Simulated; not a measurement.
Species: Fr IV. Configuration: [Hg] 6p4 (the NIST ground configuration). Method: scalar-relativistic Kohn-Sham, exchange-only PBE, spin-unpolarised, spherical densities, finite nucleus; Fermi nuclear charge, rms radius 5.6951 fm; computed with a radial shooting solver on a logarithmic mesh with Libxc functionals.

Unscreened Slater integrals over Kohn-Sham orbitals (cm^-1). Empty in this configuration: 7s.

\begin{tabular}{lr}
integral & value \\ \hline
F0(6p,6p) & 94504 \\
F2(6p,6p) & 51907 \\
F0(6p,6s) & 102900 \\
G1(6p,6s) & 64754 \\
F0(6p,5d) & 115060 \\
F2(6p,5d) & 38476 \\
G1(6p,5d) & 12687 \\
G3(6p,5d) & 11672 \\
F0(6p,5p) & 117930 \\
F2(6p,5p) & 31849 \\
G0(6p,5p) & 5517.6 \\
G2(6p,5p) & 7579.5 \\
F0(6p,7s) & 62644 \\
G1(6p,7s) & 7613.4 \\
F0(6s,6s) & 115290 \\
F0(6s,5d) & 135600 \\
G2(6s,5d) & 25456 \\
F0(6s,5p) & 140190 \\
G1(6s,5p) & 11895 \\
F0(6s,7s) & 64612 \\
G0(6s,7s) & 3550.5 \\
F0(5d,5d) & 191740 \\
F2(5d,5d) & 101510 \\
F4(5d,5d) & 68696 \\
F0(5d,5p) & 208830 \\
F2(5d,5p) & 108200 \\
G1(5d,5p) & 133870 \\
G3(5d,5p) & 84075 \\
F0(5d,7s) & 68147 \\
G2(5d,7s) & 3409.4 \\
F0(5p,5p) & 232670 \\
F2(5p,5p) & 125730 \\
F0(5p,7s) & 69052 \\
G1(5p,7s) & 2040.5 \\
F0(7s,7s) & 52694 \\
\end{tabular}

Derived for the open shells (J is the average intra-shell exchange parameter used in DFT+U). 6p: J = F2/5 = 10380 cm^-1.

The run behind this took 0.21 s of wall time on one thread (processor not recorded).
